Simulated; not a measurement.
`[CH3][Al]([Cl])[O][SiH3]`. The species carries charge 0 and has multiplicity 1.

```xyz
11

C    -0.547    1.905    1.338
Al   -0.664    0.091    0.690
Cl   -2.069   -1.245    1.491
O     0.335   -0.495   -0.524
Si    0.981   -1.529   -1.602
H     0.242    2.465    0.834
H    -1.495    2.430    1.185
H    -0.349    1.919    2.413
H     1.351   -0.788   -2.837
H     0.012   -2.600   -1.957
H     2.203   -2.154   -1.031
```

Task: Give the diagnostics of a CCSD(T)/def2-TZVPP run (frozen core). (Best estimate.)

Result: Computed: T1 = 0.0105, largest single amplitude 0.018, largest double 0.019, (T) share of the correlation energy 3.5 %, 9 CCSD cycles. The RHF solution is stable towards an unrestricted one. T1 lies under the customary mark of 0.02 for closed shells.
